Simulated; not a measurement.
## Nudged elastic band run: CH₅AlSi₂

The input (input.yaml):

```yaml
crystal:
  periodic: [false, false, false]
  atoms:
    - { symbol: Al, position_ang: [-0.212247, 0.930334, -1.769584] }
    - { symbol: Si, position_ang: [-0.939974, 0.100894, 0.260349] }
    - { symbol: C, position_ang: [0.401386, -0.703142, 1.219062] }
    - { symbol: Si, position_ang: [1.963131, -1.170943, 1.391494] }
    - { symbol: H, position_ang: [-1.189902, 1.635361, -2.688496] }
    - { symbol: H, position_ang: [1.233906, 0.776511, -2.19218] }
    - { symbol: H, position_ang: [-1.53167, 1.165437, 1.074032] }
    - { symbol: H, position_ang: [-2.02718, -0.861542, 0.067417] }
    - { symbol: H, position_ang: [2.302541, -1.87291, 2.637898] }
basis:
  gaussian: { orbitals: STO-3G }
hamiltonian:
  xc: pbe
  dispersion: d4
neb:
  order_check: false
  images: 5
  f_tol: 0.03
  max_iterations: 54
  initial_path: idpp
  final_atoms:
    - { symbol: Al, position_ang: [0.46557692, 0.48262198, -1.07978821] }
    - { symbol: Si, position_ang: [-1.46237014, -0.01636223, 0.25884674] }
    - { symbol: C, position_ang: [0.04169687, -0.51929852, 1.07435099] }
    - { symbol: Si, position_ang: [1.68237339, -0.46905032, 0.68473988] }
    - { symbol: H, position_ang: [0.67375479, 1.979243, -1.10042635] }
    - { symbol: H, position_ang: [0.48791294, -0.44388949, -2.27350234] }
    - { symbol: H, position_ang: [-2.19607081, 1.06213587, 0.91294703] }
    - { symbol: H, position_ang: [-2.3681587, -1.099843, -0.10891702] }
    - { symbol: H, position_ang: [2.67527574, -0.9755573, 1.63174128] }
```

Command:

```bash
$ dft run input.yaml --threads 1 --pin off --max-ram 2048MiB --backend cpu --events-out ev --progress --plain --runs-dir out
```

Output, in part (warnings, iteration lines, the closing report on the highest movable image, with atoms numbered from 0):

```
NEB end point (image 0): max|allowed force component| = 1.121e-2 eV/Å (the criterion of neb.relax_end_points is 1.000e-2)
NEB end point (image 6): max|allowed force component| = 6.141e-3 eV/Å (the criterion of neb.relax_end_points is 1.000e-2)
NEB iter   1: max|band force component| = 1.542e0 eV/Å  barrier→ = 0.3380 eV  barrier← = 1.3764 eV  Δτ_max = 0.2000 Å  (177 SCF iters)
NEB iter   2: max|band force component| = 5.921e-1 eV/Å  barrier→ = 0.0630 eV  barrier← = 1.1015 eV  Δτ_max = 0.0793 Å  (130 SCF iters)
NEB iter   3: max|band force component| = 3.804e-1 eV/Å  barrier→ = 0.0296 eV  barrier← = 1.0681 eV  CI = image 3  Δτ_max = 0.1611 Å  (117 SCF iters)
NEB iter   4: max|band force component| = 2.414e-1 eV/Å  barrier→ = 0.0164 eV  barrier← = 1.0548 eV  CI = image 3  Δτ_max = 0.1386 Å  (127 SCF iters)
NEB iter   5: max|band force component| = 1.738e-1 eV/Å  barrier→ = 0.0050 eV  barrier← = 1.0435 eV  CI = image 3  Δτ_max = 0.1489 Å  (112 SCF iters)
NEB iter   6: max|band force component| = 4.074e-1 eV/Å  barrier→ = 0.0003 eV  barrier← = 1.0388 eV  CI = image 1  Δτ_max = 0.1981 Å  (114 SCF iters)
NEB iter   7: max|band force component| = 1.691e-1 eV/Å  barrier→ = -0.0001 eV  barrier← = 1.0384 eV  CI = image 1  Δτ_max = 0.0755 Å  (113 SCF iters)
NEB iter   8: max|band force component| = 1.109e-1 eV/Å  barrier→ = -0.0003 eV  barrier← = 1.0382 eV  CI = image 1  Δτ_max = 0.1283 Å  (114 SCF iters)
NEB iter   9: max|band force component| = 3.344e-1 eV/Å  barrier→ = 0.0001 eV  barrier← = 1.0386 eV  CI = image 2  Δτ_max = 0.0621 Å  (114 SCF iters)
NEB iter  10: max|band force component| = 2.450e-1 eV/Å  barrier→ = -0.0003 eV  barrier← = 1.0382 eV  CI = image 1  Δτ_max = 0.0633 Å  (106 SCF iters)
NEB iter  11: max|band force component| = 7.982e-2 eV/Å  barrier→ = -0.0006 eV  barrier← = 1.0378 eV  CI = image 1  Δτ_max = 0.0125 Å  (108 SCF iters)
NEB iter  12: max|band force component| = 2.829e-2 eV/Å  barrier→ = -0.0007 eV  barrier← = 1.0378 eV  CI = image 1  Δτ_max = 0.0000 Å  (235 SCF iters)
Total energy: -23176.76993262 eV, -851.7305852448 hartree
Atom 0 at    -0.203567     0.895691    -1.786544 Å, force    -0.003866     0.000109     0.005244 eV/Å
Atom 1 at    -0.959669     0.039511     0.222509 Å, force    -0.004467     0.004120    -0.008631 eV/Å
Atom 2 at     0.399588    -0.651828     1.242558 Å, force     0.004125    -0.001802     0.003000 eV/Å
Atom 3 at     1.981372    -1.010490     1.479869 Å, force     0.002990     0.000961    -0.002501 eV/Å
Atom 4 at    -1.019401     1.942560    -2.518552 Å, force     0.003105    -0.000518     0.001346 eV/Å
Atom 5 at     1.105540     0.418587    -2.379837 Å, force    -0.001076    -0.001931     0.001958 eV/Å
Atom 6 at    -1.672733     1.047991     1.008226 Å, force     0.000357     0.000784    -0.000579 eV/Å
Atom 7 at    -1.952325    -1.011560    -0.016990 Å, force    -0.000295    -0.001892    -0.000603 eV/Å
Atom 8 at     2.321186    -1.670462     2.748754 Å, force    -0.000872     0.000169     0.000766 eV/Å
Dipole moment:     0.078155     0.103793    -0.243743 e Å
```

It converged. The highest image is an end point: on this band no image between the ends rises above it. Limits of this set-up: minimal basis.

Final band (atoms are numbered from 1 in the order of the input):

```csv
image,path coordinate (Å),energy (kcal/mol),Al1–Si4 (Å),dihedral H6–Al1–Si2–H8 (°)
0,0.00,0.0,4.37,-122
1,0.68,0.0,4.37,-99
2,1.46,-0.1,4.28,-73
3,2.25,-0.3,4.11,-48
4,3.03,-1.1,3.59,-37
5,3.81,-10.3,2.85,-10
6,4.59,-23.9,2.35,2
```

Run time: 4.9 min on 1 thread of Intel(R) Xeon(R) Processor @ 2.50GHz (Skylake/Cascade Lake), on a shared host, peak memory 0.1 GiB.
